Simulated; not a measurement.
```yaml
crystal:
  periodic: [false, false, false]
  atoms:
    - {symbol: Hf, position_ang: [0.485022, 0.002738, 0.310153]}
    - {symbol: O, position_ang: [0.153267, -0.518148, 2.188421]}
    - {symbol: C, position_ang: [-0.005886, -1.226869, 3.336439]}
    - {symbol: H, position_ang: [-0.665395, -2.116944, 3.334563]}
    - {symbol: H, position_ang: [-0.312815, -0.480674, 4.194965]}
    - {symbol: H, position_ang: [0.944874, -1.521781, 3.839879]}
    - {symbol: O, position_ang: [2.193809, 0.662142, 0.000996]}
    - {symbol: C, position_ang: [3.426666, 1.144205, -0.037951]}
    - {symbol: H, position_ang: [3.287031, 2.146544, -0.633481]}
    - {symbol: H, position_ang: [4.216285, 0.493041, -0.587225]}
    - {symbol: H, position_ang: [3.842865, 1.294068, 0.948697]}
    - {symbol: O, position_ang: [-2.229126, 0.096320, 0.070012]}
    - {symbol: C, position_ang: [-1.810313, 1.410974, 0.107425]}
    - {symbol: C, position_ang: [-3.018935, 2.374478, -0.128285]}
    - {symbol: O, position_ang: [-0.635337, 1.977032, 0.261277]}
    - {symbol: H, position_ang: [-3.861604, 1.823443, 0.351936]}
    - {symbol: H, position_ang: [-3.084088, 2.640028, -1.167833]}
    - {symbol: H, position_ang: [-2.686800, 3.218987, 0.510042]}
    - {symbol: O, position_ang: [0.182423, -2.033924, -0.587194]}
    - {symbol: C, position_ang: [0.158311, -1.434566, -2.013601]}
    - {symbol: C, position_ang: [-0.032895, -2.340867, -3.102805]}
    - {symbol: O, position_ang: [-0.007999, -0.228063, -1.998853]}
    - {symbol: H, position_ang: [-0.833660, -3.159366, -2.635341]}
    - {symbol: H, position_ang: [0.916359, -2.695466, -3.404429]}
    - {symbol: H, position_ang: [-0.634974, -1.633890, -3.832041]}
basis:
  gaussian: {orbitals: def2-SVP}
hamiltonian: {xc: {name: PBEsol}}
scf: {omitted_lower_state_checks: [starts]}
output: {forces: true}
```

```sh
$ dft run in.yaml --threads 2 --pin off --events-out ev --progress --plain --max-ram 22528MiB --backend cuda --devices 0, --max-vram 18GiB
```

Shortened log:

```
Functional definition: PBEsol
2816 factors; their error is unknown
mean field evaluation 1: about -19877.7659 eV, gradient 1.2e2 eV
mean field evaluation 2: about -19644.9950 eV, gradient 3.5e2 eV
mean field evaluation 4: about -19900.0131 eV, gradient 6.1e1 eV
mean field evaluation 8: about -19906.9741 eV, gradient 2.6e0 eV
mean field evaluation 16: about -19906.8373 eV, gradient 3.6e-2 eV
mean field -19906.83731546 eV, -731.5627780041 hartree, gradient 2.0e-5 eV, S^2 0.000000; 0 other end points of the search recorded, 0 dependent functions left out
reference -19906.83739782 eV, -731.5627810310 hartree; 54, 54 occupied and 206, 206 virtual orbitals, 2816 factors
Total energy: -19906.83739782 eV, -731.5627810310 hartree
Atom 0 at     0.485022     0.002738     0.310153 Å, force    -4.554151    -1.934137     0.370484 eV/Å
Atom 1 at     0.153267    -0.518148     2.188421 Å, force     0.741365     0.124526    -2.030979 eV/Å
Atom 2 at    -0.005886    -1.226869     3.336439 Å, force     0.228553     1.654883     2.869935 eV/Å
Atom 3 at    -0.665395    -2.116944     3.334563 Å, force    -0.317900     0.057035    -0.384854 eV/Å
Atom 4 at    -0.312815    -0.480674     4.194965 Å, force    -0.430674    -1.002183    -1.086073 eV/Å
Atom 5 at     0.944874    -1.521781     3.839879 Å, force     0.465435    -0.448393    -0.598107 eV/Å
Atom 6 at     2.193809     0.662142     0.000996 Å, force    -0.714937    -1.411160     0.180587 eV/Å
Atom 7 at     3.426666     1.144205    -0.037951 Å, force     2.086794     1.906146    -2.602096 eV/Å
Atom 8 at     3.287031     2.146544    -0.633481 Å, force     1.131531    -0.977271     0.912655 eV/Å
Atom 9 at     4.216285     0.493041    -0.587225 Å, force    -1.035225     0.497472     0.302473 eV/Å
Atom 10 at     3.842865     1.294068     0.948697 Å, force     0.410172     0.509582     1.057010 eV/Å
Atom 11 at    -2.229126     0.096320     0.070012 Å, force     4.505886     4.817071     0.541051 eV/Å
Atom 12 at    -1.810313     1.410974     0.107425 Å, force    -3.737412    -2.376558    -1.155354 eV/Å
Atom 13 at    -3.018935     2.374478    -0.128285 Å, force     2.070632    -1.155222     2.659946 eV/Å
Atom 14 at    -0.635337     1.977032     0.261277 Å, force    -0.531569    -3.207050    -0.143424 eV/Å
Atom 15 at    -3.861604     1.823443     0.351936 Å, force    -0.147249     0.442428    -0.631072 eV/Å
Atom 16 at    -3.084088     2.640028    -1.167833 Å, force    -0.365793     0.258983    -1.048833 eV/Å
Atom 17 at    -2.686800     3.218987     0.510042 Å, force    -0.602362     0.541605    -0.276032 eV/Å
Atom 18 at     0.182423    -2.033924    -0.587194 Å, force     1.181951     2.964765    -3.921797 eV/Å
Atom 19 at     0.158311    -1.434566    -2.013601 Å, force    -1.157927    -2.129376     7.254028 eV/Å
Atom 20 at    -0.032895    -2.340867    -3.102805 Å, force    -4.758687    -0.020803     0.001742 eV/Å
Atom 21 at    -0.007999    -0.228063    -1.998853 Å, force     0.692721     2.065159    -0.304431 eV/Å
Atom 22 at    -0.833660    -3.159366    -2.635341 Å, force     2.206104     1.514793    -1.332945 eV/Å
Atom 23 at     0.916359    -2.695466    -3.404429 Å, force     1.371827    -1.122903    -1.053757 eV/Å
Atom 24 at    -0.634974    -1.633890    -3.832041 Å, force     1.260916    -1.569393     0.419843 eV/Å
Dipole moment:     0.614290    -0.065695    -0.348297 e Å
Checks for a lower state left out: starts
```

Hardware: 2 threads of AMD EPYC 7R13 on a shared host and a share (18 GiB) of an NVIDIA H100 80GB HBM3. Wall time 2.5 s, peak host memory 0.92 GiB.

In the def2 sets Hf takes a core potential; there is no spin–orbit coupling.
